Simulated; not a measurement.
Question: Neutral copernicium, configuration [Rn] 5f14 6d10 7s2 (a chosen configuration; the ground configuration is not known). Calculated with a radial shooting solver on a logarithmic mesh with Libxc functionals: scalar-relativistic Kohn-Sham, r2SCAN, spin-polarised, spherical densities, finite nucleus; meta-GGA in the generalised Kohn-Sham scheme; Fermi nuclear charge, rms radius 6.07 fm (estimated from 0.836 A^(1/3) + 0.57 fm). Some entries of the table are withheld. Estimate them.

orbital  occ.  eigenvalue (hartree)  <r^2> (bohr^2)
1s          2             -7068.276       0.0001406
2s          2             -1440.363        0.002043
2p          6             -1082.117        0.002131
3s          2             -386.5167         0.01330
3p          6             -290.7513         0.01600
3d         10             -232.4280         0.01370
4s          2                   (1)         0.05943
4p          6             -79.48582         0.07524
4d         10             -57.20275         0.08131
4f         14                   (2)         0.07364
5s          2             -28.51853          0.2310
5p          6             -18.27747          0.3093
5d         10             -10.15763             (3)
6s          2              -5.05085          0.9663
5f         14              -2.70565          0.5854
6p          6              -2.30013           1.536
7s          2              -0.35328             (4)
6d         10              -0.30894           3.571

Answer: 
(1) 4s eigenvalue (hartree): -110.5204
(2) 4f eigenvalue (hartree): -36.54296
(3) 5d <r^2> (bohr^2): 0.3969
(4) 7s <r^2> (bohr^2): 6.748

The run behind this took 0.41 s of wall time on one thread (processor not recorded).
